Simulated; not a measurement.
C3H6BN, 11 atoms. Total charge 0; spin multiplicity 1. The bonds changed during the relaxation, so this is another structure than the one it started from. All runs use 2 threads of an Arm Neoverse V1 on a shared host. Correlated methods freeze the cores.

Question: Give the basis size and wall time and peak host memory of each of these runs. RHF-MP2/def2-QZVPP energy; RKS PBE0-D4/def2-TZVP relaxation (10 steps); RKS B2PLYP (frozen core)/def2-TZVPP energy; RKS PBE0-D4/def2-QZVPP energy; RKS ωB97M-V/def2-QZVPP energy; RKS PBE0-D4/def2-TZVP frequencies; RKS ωB97M-V/def2-TZVPP energy and forces; direct RPA on PBE orbitals/def2-TZVPP energy; RKS ωB97X-V/def2-TZVPP energy; RKS BLYP-D4/def2-TZVPP energy; RKS PBE0-D4/def2-SVP energy; RKS ωB97M-V/def2-SVP energy. (An estimate is asked.)

Answer: the program gave: Other jobs shared the machine, so times are rough.

```json
{"level": "RKS PBE0-D4/def2-SVP", "job": "energy", "functions": "100", "wall time": "1.4 s", "peak host memory (GiB)": "0.18"}
{"level": "RKS BLYP-D4/def2-TZVPP", "job": "energy", "functions": "239", "wall time": "3 s", "peak host memory (GiB)": "0.25"}
{"level": "RKS ωB97M-V/def2-SVP", "job": "energy", "functions": "100", "wall time": "6 s", "peak host memory (GiB)": "0.26"}
{"level": "RKS B2PLYP (frozen core)/def2-TZVPP", "job": "energy", "functions": "239", "wall time": "8.5 s", "peak host memory (GiB)": "0.54"}
{"level": "RKS PBE0-D4/def2-QZVPP", "job": "energy", "functions": "465", "wall time": "11 s", "peak host memory (GiB)": "1.1"}
{"level": "direct RPA on PBE orbitals/def2-TZVPP", "job": "energy", "functions": "239", "wall time": "11 s", "peak host memory (GiB)": "0.57"}
{"level": "RKS ωB97X-V/def2-TZVPP", "job": "energy", "functions": "239", "wall time": "11 s", "peak host memory (GiB)": "0.56"}
{"level": "RKS ωB97M-V/def2-TZVPP", "job": "energy and forces", "functions": "239", "wall time": "15 s", "peak host memory (GiB)": "0.7"}
{"level": "RKS ωB97M-V/def2-QZVPP", "job": "energy", "functions": "465", "wall time": "25 s", "peak host memory (GiB)": "1.4"}
{"level": "RHF-MP2/def2-QZVPP", "job": "energy", "functions": "465", "wall time": "36 s", "peak host memory (GiB)": "2.5"}
{"level": "RKS PBE0-D4/def2-TZVP", "job": "relaxation (10 steps)", "functions": "191", "wall time": "46 s", "peak host memory (GiB)": "0.42"}
{"level": "RKS PBE0-D4/def2-TZVP", "job": "frequencies", "functions": "191", "wall time": "3.4 min", "peak host memory (GiB)": "0.43"}
```
